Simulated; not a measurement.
Geometry (Å), basis def2-TZVPD:
```xyz
3

Te    -0.02128     0.09549    -1.39893
Te     0.01114    -0.06379     1.36870
H      0.52713    -1.64845     1.57218
```

Output of a run of the program:

```
Functional definition: wB97X-V
integrals: 0.07 GiB planned
999 factors; their error is unknown
integrals: 0.11 GiB planned
260 factors; integrals over basis functions are off by at most 1.6e-4 eV
mean field: 0.64 GiB planned
mean field evaluation 1: about -14603.0043 eV, gradient 2.2e1 eV
mean field evaluation 2: about -14603.4931 eV, gradient 2.2e1 eV
mean field evaluation 4: about -14604.2721 eV, gradient 6.4e-1 eV
mean field evaluation 8: about -14604.4905 eV, gradient 4.4e-1 eV
mean field evaluation 16: about -14604.4907 eV, gradient 1.0e-3 eV
mean field -14604.49072380 eV, -536.7051348202 hartree, gradient 5.8e-5 eV, S^2 0.000000; 0 other end points of the search recorded, 0 dependent functions left out
the calculation of the forces begins
reference -14604.49072114 eV, -536.7051347224 hartree; 25, 25 occupied and 102, 102 virtual orbitals, 999 factors
Total energy: -14604.49072114 eV, -536.7051347224 hartree
Atom 0 at    -0.021279     0.095494    -1.398930 Å, force     0.012435    -0.048234     0.468296 eV/Å
Atom 1 at     0.011142    -0.063793     1.368696 Å, force     0.076008    -0.224194    -0.396134 eV/Å
Atom 2 at     0.527127    -1.648454     1.572179 Å, force    -0.088443     0.272429    -0.072161 eV/Å
Dipole moment:     0.010292    -0.042488     0.506048 e Å
```

### Question
Write an input that produces this run.

### Answer
This is not unique; one that fits is 
Input:
```yaml
crystal:
  periodic: [false, false, false]
  atoms:
    - {symbol: Te, position_ang: [-0.02127922, 0.09549355, -1.39893027]}
    - {symbol: Te, position_ang: [0.01114215, -0.06379250, 1.36869607]}
    - {symbol: H, position_ang: [0.52712718, -1.64845433, 1.57217851]}
basis:
  gaussian:
    orbitals: def2-TZVPD
hamiltonian:
  xc: {name: wB97X-V}
total_charge: -1
output: {forces: true}
```
